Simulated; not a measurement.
Reactions of `B[SiH2]B[SiH2]C`.

Calculated with an electronic-structure code (gas phase, PBE0-D4/def2-TZVP geometries, no zero-point term in ΔE). CBS: MP2 limit from def2 TZ/QZ plus the TZ coupled-cluster correction, frozen cores. This one scheme is used for every species, atoms too. DFT in def2-TZVPP. B3LYP here is the variant with VWN-RPA as its local correlation; programs differ in this. No spin–orbit coupling; open shells (•) take unrestricted orbitals. Spin–orbit coupling would lower the free atoms: a little for B, C, Si. Each species was taken in one conformer, which may not be the lowest.

| reaction | B3LYP-D4 (kJ/mol) | r2SCAN-D4 (kJ/mol) | CCSD(T)/CBS(def2) (kJ/mol) |
| --- | --- | --- | --- |
| `B[SiH2]B[SiH2]C` → 2 B• + C• + 10 H• + 2 Si• | 4907 | 4917 | 4873 |
| `B[SiH2]B[SiH2]C` + `S[SiH2]Cl` → `C[SiH2]S[SiH2]Cl` + `B[SiH2]B` | -71 | -71 | -75 |
| `B[SiH2]B[SiH2]C` + `N[SiH2]F` → `B[SiH2]N[SiH2]F` + `B[SiH2]C` | -40 | -36 | -42 |
| `B[SiH2]B[SiH2]C` + H₂ → `B[SiH2]B` + `C[SiH3]` | -28 | -22 | -27 |
| `B[SiH2]B[SiH2]C` + `OB[SiH3]` → `C[SiH2]B[SiH3]` + `B[SiH2]BO` | 3 | 2 | 4 |
| `B[SiH2]B[SiH2]C` + `CBC` → `BCBC` + `C[SiH2]B[SiH3]` | -30 | -28 | -30 |
| `B[SiH2]B[SiH2]C` + `CF` → `B[SiH2]CF` + `B[SiH2]C` | 27 | 33 | 27 |
| `B[SiH2]B[SiH2]C` + `OB[SiH3]` → `C[SiH2]OB[SiH3]` + `B[SiH2]B` | -99 | -92 | -98 |
| `B[SiH2]B[SiH2]C` + `OC(Cl)Cl` → `C[SiH2]C(Cl)Cl` + `B[SiH2]BO` | -204 | -196 | -208 |
| `B[SiH2]B[SiH2]C` + `O[SiH](F)F` → `C[SiH2][SiH](F)F` + `B[SiH2]BO` | -23 | -18 | -12 |

Largest T1 diagnostic: 0.016, for `B[SiH2]BO`.

Wall times of runs on species here (2 to 15 atoms): PBE0-D4/def2-TZVPP single point (21 runs), 0.05 to 4.9 s each; r2SCAN-D4/def2-TZVPP single point (21 runs), 0.2 to 8.5 s each; PBE0-D4/def2-TZVP relaxation (21 runs), 0.15 s to 2.1 min each; PBE0-D4/def2-TZVP vibrational analysis (17 runs), 0.15 s to 3.3 min each. They ran on 2 to 4 threads of various AMD EPYC, Arm Neoverse and Intel Xeon processors (where recorded). Some hosts were shared with other jobs. The program was a development build.
